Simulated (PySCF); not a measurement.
# PAt: from constants to spectrum

UHF constants of PAt, ³Σ⁻ (triplet), unpaired electrons π ↑↑ (PySCF, scalar-relativistic core potentials, basis sets P def2-SVPD, At def2-SVPD with ECP60; masses 30.9738 and 209.9871 u):

* ωe: 315.7 cm⁻¹
* ωexe: 2.77 cm⁻¹
* Be: 0.096319 cm⁻¹
* αe: 0.000575 cm⁻¹
* D (centrifugal): 3.59e-08 cm⁻¹
* De to P + At: 0.67 eV

Question: Give the vibrational terms G(v) and spacings up to v = 3.

Answer: G(v) = ωe(v+½) − ωexe(v+½)².

| v | G(v) (cm⁻¹) | G(v) − G(v−1) | Bv (cm⁻¹) |
| --- | --- | --- | --- |
| 0 | 157 |  | 0.09603 |
| 1 | 467 | 310 | 0.09546 |
| 2 | 772 | 305 | 0.09488 |
| 3 | 1071 | 299 | 0.09431 |

Question: How well does the Morse estimate ωe²/(4ωexe) reproduce De, and what is D0?

Answer: It gives 1.12 eV, 166 % of the computed De. D0 = De − G(0) = 0.67 − 0.02 = 0.65 eV.

These are scalar-relativistic numbers at best; spin–orbit coupling would shift them, the dissociation energy most. Hartree–Fock leaves out correlation, which carries a large part of most bond energies and some tenths to 1 eV of ionisation energies. The state was picked by a PBE0 search and need not be the measured ground state.
